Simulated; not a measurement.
The numbers below are computed, except where a source is named.
All-electron atom: Ac32+ in [Kr] 4d10 4f11. Code: a radial shooting solver on a logarithmic mesh with Libxc functionals. Model: scalar-relativistic Kohn-Sham, PBE, spin-polarised, spherical densities, finite nucleus; open shells are filled with parallel spins first (spin-orbit coupling, left out, can overturn this in heavy ions); Fermi nuclear charge, rms radius 5.6697 fm.

Radial electron density D(r) = 4 pi r^2 rho(r):

r (bohr),D(r) (e/bohr),spin D(r)
0.0008095,13.89,-0.000109
0.00092,16.56,-0.000129
0.001037,19.47,-0.000152
0.00117,22.83,-0.000177
0.001319,26.69,-0.000206
0.001487,31.09,-0.000239
0.001676,36.06,-0.000275
0.001905,42.05,-0.000319
0.002148,48.30,-0.000363
0.002422,55.17,-0.000412
0.002731,62.62,-0.000463
0.003079,70.57,-0.000517
0.003472,78.89,-0.000573
0.003946,87.98,-0.000633
0.004449,96.44,-0.000688
0.005016,104.5,-0.000742
0.005656,111.9,-0.000795
0.006377,118.2,-0.000847
0.00719,123.0,-0.000903
0.008106,126.1,-0.000970
0.009213,127.1,-0.00107
0.01039,126.0,-0.00120
0.01171,123.2,-0.00139
0.01321,119.4,-0.00168
0.01489,115.4,-0.00209
0.01679,112.5,-0.00265
0.01908,112.0,-0.00341
0.02151,115.1,-0.00426
0.02426,122.2,-0.00515
0.02735,133.0,-0.00592
0.03083,146.1,-0.00629
0.03477,158.9,-0.00583
0.03951,169.0,-0.00363
0.04455,172.4,0.00131
0.05023,168.8,0.0112
0.05664,159.2,0.0302
0.06386,147.4,0.0657
0.072,138.1,0.131
0.08183,135.9,0.259
0.09226,142.2,0.470
0.104,153.1,0.818
0.1173,161.8,1.36
0.1322,161.3,2.15
0.1491,148.6,3.22
0.1681,127.4,4.56
0.1911,105.3,6.19
0.2154,93.94,7.71
0.2429,94.43,8.96
0.2739,101.7,9.66
0.3088,106.4,9.60
0.3482,101.1,8.74
0.3957,83.34,7.12
0.4461,60.13,5.28
0.503,37.40,3.49
0.5672,19.92,2.02
0.6395,9.001,1.01
0.721,3.415,0.432
0.8195,0.9848,0.142
0.9239,0.2467,0.0399
1.042,0.04879,0.00875
1.175,0.007405,0.00145

D(r) has 4 maxima, at r = 0.00914, 0.0446, 0.124, 0.311 bohr, and minima at 0.0183, 0.0793, 0.228 bohr, inside which lie 1.86, 10.95, 30.47 electrons.

The run behind this took 0.19 s on one thread (processor not recorded).
